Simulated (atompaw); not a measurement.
## Plane-wave convergence, PAW (atompaw) potential for niobium (Nb)

atompaw 4.2.0.5 input, output lines left out:

```
Nb 41
GGA-PBE scalarrelativistic loggrid 1500 logderivrange -3 5 201
5 5 4 0 0 0
5 0 0
5 1 0
4 2 4
0 0 0
c
c
c
c
v
c
c
c
v
c
v
3
3.00 2.20 2.75 2.80
y
1.2
n
y
1.05
n
y
-0.15
n
y
-0.05
y
2.05
n
custom rrkj gramschmidtortho sinc
4 0.5 vpsmatchnc
2.55
2.55
3.00
3.00
3.00
3.00
3.00
3.00
```

The pseudo-atom Hamiltonian at the reference potential is diagonalised in spherical Bessel functions j_l(qr) that vanish at 20 bohr, with q² up to the cutoff. All-electron valence levels (Ry): 5s -0.6924, 5p -0.4227, 4d -0.6842.

**Question.** How do the lowest levels (Ry) of each channel move with the cutoff, and are there ghosts?

**Answer.**

```json
{"cutoff (Ry)": "8", "s #1": "-2.9832", "s #2": "-0.6922", "p #1": "-0.4227", "d #1": "-0.6790", "f #1": "-0.0610", "Σ f·Δε (mRy)": "20.9"}
{"cutoff (Ry)": "10", "s #1": "-3.3362", "s #2": "-0.6923", "p #1": "-0.4227", "d #1": "-0.6832", "f #1": "-0.0611", "Σ f·Δε (mRy)": "3.8"}
{"cutoff (Ry)": "12", "s #1": "-3.5987", "s #2": "-0.6924", "p #1": "-0.4227", "d #1": "-0.6840", "f #1": "-0.0612", "Σ f·Δε (mRy)": "0.7"}
{"cutoff (Ry)": "15", "s #1": "-3.7867", "s #2": "-0.6924", "p #1": "-0.4228", "d #1": "-0.6840", "f #1": "-0.0612", "Σ f·Δε (mRy)": "0.6"}
{"cutoff (Ry)": "18", "s #1": "-3.9493", "s #2": "-0.6924", "p #1": "-0.4228", "d #1": "-0.6841", "f #1": "-0.0612", "Σ f·Δε (mRy)": "0.2"}
{"cutoff (Ry)": "400", "s #1": "-4.0380", "s #2": "-0.6925", "p #1": "-0.4228", "d #1": "-0.6842", "f #1": "-0.0612", "Σ f·Δε (mRy)": "0.0"}
```

Result: ghost states, extra bound levels that the all-electron valence spectrum of the same l lacks: s at -54.9 eV, p at -4.6 eV (a true bound ghost makes a file unfit for plane-wave use); 10 mRy is reached at 10 Ry and 1 mRy at 12 Ry.

Run time: the atompaw run behind this took 4 s of wall time on one thread (processor not recorded).
